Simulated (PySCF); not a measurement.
**Field gradients at the hydrogen positions**

C₆H₁₂P₂.
Cartesian coordinates in Å at the PBE0-D3(BJ)/def2-SVP level; atoms count from 1:
```
atom  x, y, z in Å
C1     3.283   -2.155    0.399
C2     1.943   -1.600    0.456
C3     0.817   -1.134    0.490
P4    -0.826   -0.507    0.701
C5    -0.536    1.288    0.289
C6     0.276    2.005    1.356
C7    -1.603   -1.088   -0.883
P8    -1.838   -2.927   -1.050
H9     4.015   -1.395    0.080
H10    3.330   -2.986   -0.323
H11    3.601   -2.542    1.380
H12   -1.540    1.735    0.199
H13   -0.053    1.365   -0.699
H14    0.403    3.070    1.107
H15   -0.211    1.945    2.341
H16    1.279    1.561    1.452
H17   -1.034   -0.739   -1.761
H18   -2.603   -0.628   -0.941
H19   -2.336   -3.160    0.271
H20   -0.506   -3.306   -0.699
```

Level: PBE0/pcSseg-1 (PySCF, non-relativistic); Q(2H) = 0.00286 b; rigid geometry, the same for H and D, with no vibrational averaging.

Q: Tabulate Vzz, the asymmetry η and χzz = 234.96 MHz × Q × Vzz for every hydrogen position.

A: 
```json
{"atom": "H9", "bonded to": "C1", "bond length (Å)": "1.101", "Vzz (au)": "0.2882", "η": "0.03", "χzz (kHz)": "194"}
{"atom": "H10", "bonded to": "C1", "bond length (Å)": "1.102", "Vzz (au)": "0.2878", "η": "0.03", "χzz (kHz)": "193"}
{"atom": "H11", "bonded to": "C1", "bond length (Å)": "1.102", "Vzz (au)": "0.2874", "η": "0.03", "χzz (kHz)": "193"}
{"atom": "H12", "bonded to": "C5", "bond length (Å)": "1.104", "Vzz (au)": "0.2857", "η": "0.03", "χzz (kHz)": "192"}
{"atom": "H13", "bonded to": "C5", "bond length (Å)": "1.103", "Vzz (au)": "0.2872", "η": "0.03", "χzz (kHz)": "193"}
{"atom": "H14", "bonded to": "C6", "bond length (Å)": "1.101", "Vzz (au)": "0.2927", "η": "0.02", "χzz (kHz)": "197"}
{"atom": "H15", "bonded to": "C6", "bond length (Å)": "1.101", "Vzz (au)": "0.2896", "η": "0.03", "χzz (kHz)": "195"}
{"atom": "H16", "bonded to": "C6", "bond length (Å)": "1.101", "Vzz (au)": "0.2882", "η": "0.03", "χzz (kHz)": "194"}
{"atom": "H17", "bonded to": "C7", "bond length (Å)": "1.103", "Vzz (au)": "0.2892", "η": "0.03", "χzz (kHz)": "194"}
{"atom": "H18", "bonded to": "C7", "bond length (Å)": "1.103", "Vzz (au)": "0.2890", "η": "0.03", "χzz (kHz)": "194"}
{"atom": "H19", "bonded to": "P8", "bond length (Å)": "1.431", "Vzz (au)": "0.1653", "η": "0.10", "χzz (kHz)": "111"}
{"atom": "H20", "bonded to": "P8", "bond length (Å)": "1.430", "Vzz (au)": "0.1646", "η": "0.09", "χzz (kHz)": "111"}
```

Q: Average by the element that carries the hydrogen.

A: on C: 194 kHz over 10 positions, mean bond length 1.102 Å; on P: 111 kHz over 2 positions, mean bond length 1.430 Å.

Q: A static deuteron (I = 1) shows a doublet split by (3/2)χ, (3/4)χ(1 + η) and (3/4)χ(1 − η) with the field along z, y and x of the gradient. What are these for H13?

A: With |χ| = 193.0 kHz and η = 0.028: 290, 149 and 141 kHz, to first order and without motion.

Geometry: PBE0-D3(BJ)/def2-SVP, one conformer, isolated molecule. A larger basis could move these couplings by a tenth or more.

Cost: the PBE0/pcSseg-1 NMR shielding run behind this (20 atoms in its input) took 42 s of wall time on one thread of Arm Neoverse V2, with a peak memory of 0.94 GiB. The host was shared with other jobs.
